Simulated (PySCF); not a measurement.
Labels have come off several samples. The candidates:

A. `FC(F)=C(F)c1ccccn1`
B. SMILES Cl[SiH2]C1=C(Cl)CC1
C. `COC(=O)c1cpc(C)pc1`
D. SMILES C(C#N)C1=C[SiH2]C1([SiH3])[SiH3]

Spectrum 1. 13C{1H} NMR (computed): δ 226.2 (C), 172.7 (C), 165.4 (CH), 133.7 (C), 54.9 (CH3), 31.6 (CH3).

Spectrum 2. 13C{1H} NMR (computed): δ 171.0 (C), 132.3 (CH), 121.4 (C), 23.1 (CH2), 15.8 (C).

Spectrum 3. 13C{1H} NMR (computed): δ 158.9 (C), 148.1 (C), 40.8 (CH2), 29.3 (CH2).

Spectrum 4. 13C{1H} NMR (computed): δ 170.1 (C), 155.4 (CH), 155.2 (C), 142.6 (CH), 138.4 (C), 126.8 (CH), 123.3 (CH).

[PySCF: geometry: GFN2-xTB; shieldings: GIAO PBE0/pcSseg-1; isolated molecule; no relativistic terms; fast rotation and ring inversion assumed for equivalent nuclei; a single conformation]

δ = σ(ref) − σ, references computed at the same level: TMS for 13C (σref 186.93). Splittings of carbon signals by F and P are missing where no couplings were computed. Shifts are as computed. Against solution values, carbons near 30 ppm lie about +3 ppm off and those near 130 ppm about +5 ppm; carbons on Cl a further +6 ppm. Of 1211 compounds with measured shifts, 218 miss one by over three times the rms of a fit or turn the order of signals round; such compounds aren't used in these exercises. Carbons bonded to Cl come out too deshielded.

Problem. Match each spectrum to its structure.

Solution. 1–C, 2–D, 3–B, 4–A.

- Spectrum 1 (C): 6 13C signals; δC 172.7 is an ester carbonyl carbon; δC 54.9 is a methyl carbon bonded to O.
- Spectrum 2 (D): 5 13C signals; δC 132.3 is an alkene CH; δC 121.4 is a nitrile carbon.
- Spectrum 3 (B): 4 13C signals; δC 158.9 is a fully substituted alkene carbon; δC 148.1 is a fully substituted alkene carbon.
- Spectrum 4 (A): 7 13C signals; δC 155.4 is an aromatic CH next to a ring nitrogen; δC 138.4 is a fully substituted alkene carbon.

Timing: 4 timed runs behind this (PBE0/pcSseg-1 NMR shielding; inputs of 13 to 20 atoms) took 36 to 73 s of wall time each, on one thread of various Arm Neoverse and Intel Xeon processors (where recorded). Some hosts were shared with other jobs.
